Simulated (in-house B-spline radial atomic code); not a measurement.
Successive ionisation energies of thorium; each step leads to the configuration of the next row (after the last: [Ne] 3s2). Dirac energy differences include first-order Breit, QED and recoil terms. NIST's values go from ground level to ground level; the uncertainty of those that are theory runs from under 0.1 % in few-electron ions to several per cent in heavy many-electron ones. Computed with a B-spline radial code for spherical atoms: Dirac-Hartree-Fock, average of the configuration, finite nuclei.

```
  ion  configuration  ionisation energy (eV)  tabulated value (eV)  computed minus tabulated (eV)  highest orbital  largest mean radius (bohr)
Th61+  [Ar] 3d10 4s1                  4312.5                  4313                             -1            4s1/2                     0.29396
Th62+      [Ar] 3d10                  7040.7                  6972                             69            3d5/2                     0.15598
Th63+       [Ar] 3d9                       ?                     ?                              ?                ?                           ?
Th64+       [Ar] 3d8                  7377.5                  7299                             79            3d5/2                     0.15452
Th65+       [Ar] 3d7                  7548.4                  7480                             68            3d5/2                     0.15379
Th66+       [Ar] 3d6                  7720.8                  7650                             71            3d5/2                     0.15307
Th67+       [Ar] 3d5                       ?                     ?                              ?                ?                           ?
Th68+       [Ar] 3d4                  8070.4                  8180                           -110            3d5/2                     0.15164
Th69+       [Ar] 3d3                  8247.6                  8350                           -102            3d5/2                     0.15094
Th70+       [Ar] 3d2                  8426.4                  8550                           -124            3d5/2                     0.15024
Th71+       [Ar] 3d1                  8606.8                  8720                           -113            3d5/2                     0.14954
Th72+   [Ne] 3s2 3p6                       ?                     ?                              ?                ?                           ?
Th73+   [Ne] 3s2 3p5                  9682.9                  9370                            313            3p3/2                     0.14817
Th74+   [Ne] 3s2 3p4                  9845.8                  9540                            306            3p3/2                     0.14755
Th75+   [Ne] 3s2 3p3                 10009.7                  9690                            320            3p3/2                     0.14693
Th76+   [Ne] 3s2 3p2                 10174.6                 10790                           -615            3p3/2                     0.14632
Th77+   [Ne] 3s2 3p1                 10340.5                 10970                           -630            3p3/2                     0.14572
```

Q: Fill in the row of Th63+.

A: ionisation energy (eV): 7208.3; tabulated value (eV): 7130; computed minus tabulated (eV): 78; highest orbital: 3d5/2; largest mean radius (bohr): 0.15525.

Q: Fill in the row of Th67+.

A: ionisation energy (eV): 7894.8; tabulated value (eV): 7810; computed minus tabulated (eV): 85; highest orbital: 3d5/2; largest mean radius (bohr): 0.15235.

Q: Fill in the row of Th72+.

A: ionisation energy (eV): 9521.0; tabulated value (eV): 9220; computed minus tabulated (eV): 301; highest orbital: 3p3/2; largest mean radius (bohr): 0.14885.

Q: Where is the largest jump?

A: From Th61+ to Th62+, by a factor of 1.63 (4312.5 to 7040.7 eV); the highest orbital goes from 4s1/2 to 3d5/2.

Where a p, d or f electron is removed, the computed value is a mean over both j, so it misses the tabulated one by a part of the spin-orbit splitting; averaging over terms and missing correlation add to the gap, relatively most at low charge.

Time and hardware: 18 timed runs behind this took 0.31 to 0.86 s of wall time each (median 0.53 s), on one thread (processor not recorded).
